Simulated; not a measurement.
C2H6F2OSi can be A, `C[SiH](F)OCF`, or B, `C[Si](F)(F)CO`.

Calculated with an electronic-structure code (gas phase, PBE0-D4/def2-TZVP geometries, no zero-point term in ΔE). CCSD(T)/CBS adds triple-zeta CCSD(T) − MP2 to the extrapolated MP2 energy (def2 sets, frozen cores). Functionals use def2-TZVPP. B3LYP here is the variant with VWN-RPA as its local correlation; programs differ in this. One conformer a species, not always the lowest.

(1) Which isomer does CCSD(T)/CBS put lower? Give the gap. (Best estimate.)

(2) Give E(B) − E(A) in kcal/mol with B3LYP-D4, HF/def2-TZVPP, MP2/def2-TZVPP, CCSD(T)/def2-SVP, BLYP-D4, r2SCAN-D4, CCSD(T)/def2-TZVPP. (An estimate is asked.)

(3) Does the order hold for the free energy at 298.15 K (harmonic terms from PBE0-D4)? (An estimate is asked.)

Largest T1 diagnostic: 0.011.

Results:

(1) The calculation gave: B, by 19.8 kcal/mol.

(2) Computed: B3LYP-D4 -18.0, HF/def2-TZVPP -14.4, MP2/def2-TZVPP -19.8, CCSD(T)/def2-SVP -13.5, BLYP-D4 -18.1, r2SCAN-D4 -18.8, CCSD(T)/def2-TZVPP -18.7. None reverses the order clearly.

(3) The calculation gave: Yes: G(B) − G(A) = -18.9 kcal/mol, for one conformer each. Modes under 60 cm⁻¹, often nearly free rotors, make the harmonic entropy too high.

At CCSD(T), def2-SVP lies +6.3 kcal/mol from the extrapolated value and def2-TZVPP +1.2 kcal/mol. Leaving LDA and LC-ωPBE aside and taking each functional with its dispersion term where it has one, the values, not all of them listed here, spread over 2.1 kcal/mol, from revPBE-D4 to BHLYP-D4.

Wall times of runs on species here (12 atoms): revPBE-D4/def2-TZVPP single point (2 runs), 1.4 to 2 s each; PBE-D4/def2-TZVPP single point (2 runs), 2.5 to 4.9 s each; CCSD(T)/def2-SVP single point (2 runs), 5.5 to 8.5 s each; CCSD(T)/def2-TZVPP single point (2 runs), 4.9 to 11 min each. They ran on 4 threads of Arm Neoverse N1 or Arm Neoverse V2 (where recorded). Some hosts were shared, and the program was a development build.
